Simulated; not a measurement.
Molecular dynamics of FGaH$_{6}$O$_{3}$

The input (input.yaml):

```yaml
crystal:
  periodic: [false, false, false]
  atoms:
    - { symbol: Ga, position_ang: [-0.25751, -0.489993, -0.580034] }
    - { symbol: H, position_ang: [0.529088, 1.035383, -0.988173] }
    - { symbol: O, position_ang: [-0.986853, -1.360142, -1.946555] }
    - { symbol: O, position_ang: [-1.280912, 0.213226, 0.759132] }
    - { symbol: H, position_ang: [1.425306, 0.39787, 1.278553] }
    - { symbol: F, position_ang: [1.185172, -1.181967, 0.255595] }
    - { symbol: H, position_ang: [0.782464, 1.233588, -0.055597] }
    - { symbol: O, position_ang: [0.988301, 1.275928, 1.232841] }
    - { symbol: H, position_ang: [-0.355682, -1.897862, -2.435836] }
    - { symbol: H, position_ang: [-2.070984, -0.26259, 1.028847] }
    - { symbol: H, position_ang: [0.041712, 1.03656, 1.451128] }
basis:
  gaussian: { orbitals: def2-SVP }
hamiltonian:
  xc: pbe0
  dispersion: d4
md:
  timestep: 0.5
  n_steps: 131
  ensemble: nve
  temperature: 100.0
  initial_velocities: maxwell_boltzmann
  seed: 6396
```

Command:

```bash
$ dft run input.yaml --threads 2 --pin off --max-ram 3072MiB --backend cpu --events-out ev --progress --plain --runs-dir out
```

It starts at the highest image of a converged band, a first-order saddle point between two minima.

Output, in part (one step line in 5, the closing report, with atoms numbered from 0):

```
md step     0: t =     0.00 fs  T =   100.0 K  F+E_penalty+E_count = -61306.12055888 eV  E_kin = 0.116334 eV  conserved = -61306.00422488 eV  (25 SCF iters)
md step     5: t =     2.50 fs  T =    68.9 K  F+E_penalty+E_count = -61306.08350995 eV  E_kin = 0.080200 eV  conserved = -61306.00331029 eV  (26 SCF iters)
md step    10: t =     5.00 fs  T =    72.8 K  F+E_penalty+E_count = -61306.08873319 eV  E_kin = 0.084741 eV  conserved = -61306.00399215 eV  (26 SCF iters)
md step    15: t =     7.50 fs  T =    52.0 K  F+E_penalty+E_count = -61306.06419402 eV  E_kin = 0.060531 eV  conserved = -61306.00366285 eV  (26 SCF iters)
md step    20: t =    10.00 fs  T =    41.3 K  F+E_penalty+E_count = -61306.05165311 eV  E_kin = 0.048091 eV  conserved = -61306.00356212 eV  (26 SCF iters)
md step    25: t =    12.50 fs  T =    49.4 K  F+E_penalty+E_count = -61306.06140753 eV  E_kin = 0.057415 eV  conserved = -61306.00399258 eV  (25 SCF iters)
md step    30: t =    15.00 fs  T =    37.0 K  F+E_penalty+E_count = -61306.04638369 eV  E_kin = 0.043091 eV  conserved = -61306.00329274 eV  (24 SCF iters)
md step    35: t =    17.50 fs  T =    64.4 K  F+E_penalty+E_count = -61306.07893601 eV  E_kin = 0.074969 eV  conserved = -61306.00396656 eV  (26 SCF iters)
md step    40: t =    20.00 fs  T =    65.7 K  F+E_penalty+E_count = -61306.07986340 eV  E_kin = 0.076379 eV  conserved = -61306.00348478 eV  (26 SCF iters)
md step    45: t =    22.50 fs  T =    84.4 K  F+E_penalty+E_count = -61306.10194425 eV  E_kin = 0.098152 eV  conserved = -61306.00379226 eV  (26 SCF iters)
md step    50: t =    25.00 fs  T =    90.7 K  F+E_penalty+E_count = -61306.10933658 eV  E_kin = 0.105492 eV  conserved = -61306.00384450 eV  (26 SCF iters)
md step    55: t =    27.50 fs  T =    89.5 K  F+E_penalty+E_count = -61306.10770888 eV  E_kin = 0.104159 eV  conserved = -61306.00355003 eV  (26 SCF iters)
md step    60: t =    30.00 fs  T =   105.4 K  F+E_penalty+E_count = -61306.12655144 eV  E_kin = 0.122589 eV  conserved = -61306.00396222 eV  (26 SCF iters)
md step    65: t =    32.50 fs  T =   101.4 K  F+E_penalty+E_count = -61306.12147336 eV  E_kin = 0.117917 eV  conserved = -61306.00355666 eV  (26 SCF iters)
md step    70: t =    35.00 fs  T =   110.5 K  F+E_penalty+E_count = -61306.13223976 eV  E_kin = 0.128529 eV  conserved = -61306.00371067 eV  (26 SCF iters)
md step    75: t =    37.50 fs  T =   119.6 K  F+E_penalty+E_count = -61306.14283343 eV  E_kin = 0.139128 eV  conserved = -61306.00370523 eV  (26 SCF iters)
md step    80: t =    40.00 fs  T =   133.0 K  F+E_penalty+E_count = -61306.15826149 eV  E_kin = 0.154716 eV  conserved = -61306.00354533 eV  (26 SCF iters)
md step    85: t =    42.50 fs  T =   161.0 K  F+E_penalty+E_count = -61306.19117773 eV  E_kin = 0.187306 eV  conserved = -61306.00387181 eV  (26 SCF iters)
md step    90: t =    45.00 fs  T =   175.8 K  F+E_penalty+E_count = -61306.20816809 eV  E_kin = 0.204523 eV  conserved = -61306.00364501 eV  (26 SCF iters)
md step    95: t =    47.50 fs  T =   196.3 K  F+E_penalty+E_count = -61306.23217950 eV  E_kin = 0.228378 eV  conserved = -61306.00380123 eV  (26 SCF iters)
md step   100: t =    50.00 fs  T =   206.3 K  F+E_penalty+E_count = -61306.24383473 eV  E_kin = 0.239986 eV  conserved = -61306.00384830 eV  (31 SCF iters)
md step   105: t =    52.50 fs  T =   200.3 K  F+E_penalty+E_count = -61306.23655531 eV  E_kin = 0.232991 eV  conserved = -61306.00356414 eV  (31 SCF iters)
md step   110: t =    55.00 fs  T =   208.4 K  F+E_penalty+E_count = -61306.24627964 eV  E_kin = 0.242421 eV  conserved = -61306.00385859 eV  (31 SCF iters)
md step   115: t =    57.50 fs  T =   200.7 K  F+E_penalty+E_count = -61306.23705505 eV  E_kin = 0.233470 eV  conserved = -61306.00358521 eV  (31 SCF iters)
md step   120: t =    60.00 fs  T =   195.6 K  F+E_penalty+E_count = -61306.23130097 eV  E_kin = 0.227582 eV  conserved = -61306.00371882 eV  (31 SCF iters)
md step   125: t =    62.50 fs  T =   189.5 K  F+E_penalty+E_count = -61306.22423301 eV  E_kin = 0.220482 eV  conserved = -61306.00375114 eV  (31 SCF iters)
md step   130: t =    65.00 fs  T =   182.3 K  F+E_penalty+E_count = -61306.21568876 eV  E_kin = 0.212058 eV  conserved = -61306.00363083 eV  (31 SCF iters)
md step   131: t =    65.50 fs  T =   179.6 K  F+E_penalty+E_count = -61306.21245733 eV  E_kin = 0.208907 eV  conserved = -61306.00355003 eV  (28 SCF iters)
Total energy: -61306.21248720 eV, -2252.9617540614 hartree
Atom 0 at    -0.280480    -0.552055    -0.477760 Å, force     0.045779     0.040811     0.488076 eV/Å
Atom 1 at     0.541715     1.127937    -1.792239 Å, force    -0.007711    -0.028228     0.145655 eV/Å
Atom 2 at    -0.919918    -1.212474    -2.012730 Å, force    -0.300334     0.702537     0.635973 eV/Å
Atom 3 at    -1.463148     0.220819     0.660544 Å, force     1.545251    -0.307951    -0.143659 eV/Å
Atom 4 at     1.508647     0.501721     1.414610 Å, force     0.140054    -0.267277     0.040830 eV/Å
Atom 5 at     1.281547    -1.204200     0.101244 Å, force    -0.666320     0.296039    -0.143472 eV/Å
Atom 6 at     0.768161     1.359696    -1.088154 Å, force    -0.011107    -0.023469    -0.014757 eV/Å
Atom 7 at     1.087546     1.354495     1.274935 Å, force    -0.027423     0.164774    -0.384229 eV/Å
Atom 8 at    -0.316158    -1.836443    -2.395130 Å, force     0.515662    -0.553444    -0.429161 eV/Å
Atom 9 at    -2.326724     0.143595     0.280072 Å, force    -0.988850    -0.004853    -0.276284 eV/Å
Atom 10 at     0.203452     1.246982     1.641654 Å, force    -0.245003    -0.018940     0.081028 eV/Å
Dipole moment:    -0.204176    -0.119708    -0.203381 e Å
```

The run went to its last step. The conserved energy stayed within 0.09 meV per atom of its start (net change 0.061 meV per atom), so the integration is sound. The system heated up, since it started high on the potential surface and ran downhill. A run of 0.066 ps of so small a system gives no equilibrium averages. The orbitals stay closed-shell, which can raise the energy where a bond breaks towards radicals; this wasn't checked here.

The step under study would form Ga1–F6, H5–O8, H2–H7 and break Ga1–H2, H5–F6, H7–O8. These pairs go: Ga1–F6 1.81 → 1.79 Å, H5–O8 0.98 → 0.96 Å, H2–H7 0.99 → 0.78 Å, Ga1–H2 1.76 → 2.29 Å, H5–F6 1.90 → 2.16 Å, H7–O8 1.31 → 2.38 Å. In the last frame they stand as after the step (other bonds may differ from the relaxed reactants and products). It ends as FGaH2O2 + H2 + H2O. Pairs count as bonded within 1.25 times the sum of covalent radii (0.12 Å more for H–H).

Last frame:

```xyz
11
Properties=species:S:1:pos:R:3
Ga -0.281 -0.552 -0.478
H 0.542 1.128 -1.792
O -0.920 -1.212 -2.013
O -1.463 0.221 0.660
H 1.509 0.502 1.415
F 1.282 -1.204 0.101
H 0.768 1.360 -1.088
O 1.087 1.355 1.275
H -0.316 -1.836 -2.395
H -2.327 0.144 0.280
H 0.203 1.247 1.642
```

Time of the run: 8.2 min on 2 threads of Arm Neoverse V1 (shared host), peak memory 0.27 GiB.
